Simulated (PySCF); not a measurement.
Estimate the missing entries of this data sheet.

Compound: C4H11BO2.
Geometry (PBE0-D3(BJ)/def2-SVP, Å), atoms numbered from 1 in this order:
```
atom  x, y, z in Å
C1     2.7049   -0.1947   -0.5552
O2     1.3457   -0.1541   -0.2172
B3     0.7792   -1.0825    0.5987
O4    -0.5332   -1.0522    0.9044
C5    -1.4828   -0.0971    0.4437
C6    -1.6412   -0.1562   -1.0664
C7    -1.1584    1.2953    0.9577
H8     2.8183   -0.3678   -1.6375
H9     3.2388   -0.9937   -0.0142
H10    3.1757    0.7708   -0.3118
H11    1.4478   -1.9724    1.0809
H12   -2.4337   -0.4191    0.9009
H13   -1.8532   -1.1865   -1.3887
H14   -2.4791    0.4816   -1.3861
H15   -0.7270    0.1888   -1.5698
H16   -1.0359    1.2801    2.0509
H17   -1.9753    1.9913    0.7143
H18   -0.2303    1.6730    0.5053
```

```tsv
property	level	value
rotational constants A, B, C	PBE0-D3(BJ)/def2-SVP	4.284, 1.578, 1.553 GHz
dipole moment	B3LYP/def2-SVPD	?
HOMO energy	B3LYP/def2-SVPD	-8.01 eV
LUMO energy	B3LYP/def2-SVPD	0.33 eV
lowest singlet excitation	TDDFT B3LYP/def2-SVPD	7.48 eV (166 nm, f = 0.020)
lowest triplet excitation (Tamm–Dancoff)	TDA B3LYP/def2-SVPD	6.82 eV
static isotropic polarisability	B3LYP/def2-SVPD	73.4 au
vertical ionisation energy	ΔSCF B3LYP/def2-SVPD	10.11 eV
electronic spatial extent ⟨r²⟩ about the centre of nuclear charge	B3LYP/def2-SVPD	?
13C chemical shifts (computed TMS as zero) by class	GIAO PBE0/pcSseg-1	70.2 (C5), 55.8 (C1), 23.9 (C6/C7) ppm
1H chemical shifts (computed TMS as zero) by class	GIAO PBE0/pcSseg-1	4.09 (H11), 3.96 (H12), 3.72 (H8/H9/H10), 1.36 (H13/H14/H15/H16/H17/H18) ppm
isotropic shieldings of nuclei other than C and H, by class	GIAO PBE0/pcSseg-1	75 (B3), 169 (O4), 209 (O2) ppm
largest of the computed one-bond spin–spin couplings (means over like bonds)	B3LYP/pcJ-1, spin–dipole term left out for some pairs	?
core binding energies	ΔSCF SCAN, pcX-2 on the ionised atom, pcseg-1 elsewhere, spin-free X2C	B1s 196.8 (B3), C1s 290.5 (C6/C7), C1s 292.1 (C5), C1s 292.5 (C1), O1s 538.0 (O4), O1s 538.5 (O2) eV
```

Electronic properties: PySCF, gas phase, density fitting. NMR classes are plain means over equivalent atoms (diastereotopic ones count apart unless rotation or inversion swaps them), as if these changed places fast; in this geometry the members of some classes differ.

What are the largest of the computed one-bond spin–spin couplings (means over like bonds)?

11B–1H +174.5 (B3–H11), 13C–1H +149.8 (C5–H12), 13C–1H +147.7 (C1–H8 and 2 like it), 13C–1H +133.3 (C6–H13 and 5 like it), 13C–13C +38.4 (C5–C6 and 1 like it), 17O–13C +19.4 (O4–C5), 17O–13C +16.9 (O2–C1), 17O–11B -9.1 (O2–B3) Hz.

What is the electronic spatial extent ⟨r²⟩ about the centre of nuclear charge?

927 bohr².

What is the dipole moment?

1.49 D.

The vertical singlet–triplet gap S1 − T1 is 0.66 eV (TDDFT singlet less Tamm–Dancoff triplet; S1: HOMO→LUMO, weight 0.98; T1: HOMO→LUMO+1, weight 0.95). The principal polarisabilities are 66.8, 69.2 and 84.2 au; their mean is the isotropic value. The largest Löwdin shares of the HOMO are 0.35 on O4, 0.27 on O2, 0.07 on C1 and 0.06 on C5. The 10 singlets span 7.48 to 8.54 eV, and their oscillator strengths add up to 0.27. The dipole equals about 5.0 × 10⁻³⁰ C·m (1 D = 3.33564 × 10⁻³⁰ C·m).

One conformer stands for the species.

Timing: 5 timed runs behind this (inputs of 18 atoms) needed 39 s to 7.2 min of wall time each (median 2.2 min), on one thread of Arm Neoverse N1. Of these: PBE0/pcSseg-1 NMR shielding, 39 s; PBE0-D3(BJ)/def2-SVP geometry optimisation, 2.2 min; B3LYP/pcJ-1 indirect spin-spin coupling, 2.5 min; TDDFT B3LYP/def2-SVPD, 7.2 min. This isn't a like-for-like benchmark. The hosts were shared, so the times are rough.
